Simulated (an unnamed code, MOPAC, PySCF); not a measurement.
B12H12, neutral singlet in the gas phase. 

Cartesian coordinates (Å):
```xyz
24

B     -0.0268     0.8397     1.3805
B      0.9324     1.4730     0.0126
B      1.4866     0.0145     0.9106
B      0.1109     0.9478    -1.4965
B      1.0223    -1.4506    -0.0198
B     -1.4380    -0.0684     0.7775
B      0.0500    -0.9104     1.4067
B     -0.8457     1.4463    -0.0446
B      1.5918     0.0733    -0.8637
B      0.1541    -0.7374    -1.2931
B     -0.8235    -1.5663    -0.0088
B     -1.4459     0.0711    -1.0174
H     -0.1430     1.4346     2.4174
H      1.5245     2.5136     0.0338
H      2.4792     0.0017     1.5802
H      0.1278     1.5275    -2.5440
H      1.6470    -2.4700    -0.0827
H     -2.4930    -0.1208     1.3420
H     -0.0231    -1.6263     2.3642
H     -1.5573     2.4068    -0.1202
H      2.5868     0.0416    -1.5300
H     -1.1071    -1.2867    -1.4076
H     -1.3969    -2.6140    -0.0759
H     -2.4132     0.0595    -1.7212
```
Charge 0, spin multiplicity 1.

All levels are single points at this geometry (B3LYP-D3(BJ)/def2-SVP); Pople sets use spherical d functions. Orbital energies aren't observables, and empty levels follow the basis.

PBE-D3(BJ)/def2-SVPD in the unnamed code gives gap (eV) = 2.60.

Problem. Estimate the gap (eV) from each of these levels: CAM-B3LYP-D3(BJ)/def2-SVPD in the unnamed code; PBE0-D3(BJ)/def2-SVPD in the unnamed code; HF/STO-3G in PySCF; PM6 in MOPAC; PM7 in MOPAC.

Solution. 
```
level                                 gap (eV)
------------------------------------  --------
CAM-B3LYP-D3(BJ)/def2-SVPD in unnamed     6.76
PBE0-D3(BJ)/def2-SVPD in unnamed          4.49
HF/STO-3G in PySCF                       10.92
PM6 in MOPAC                              6.95
PM7 in MOPAC                              6.86
```
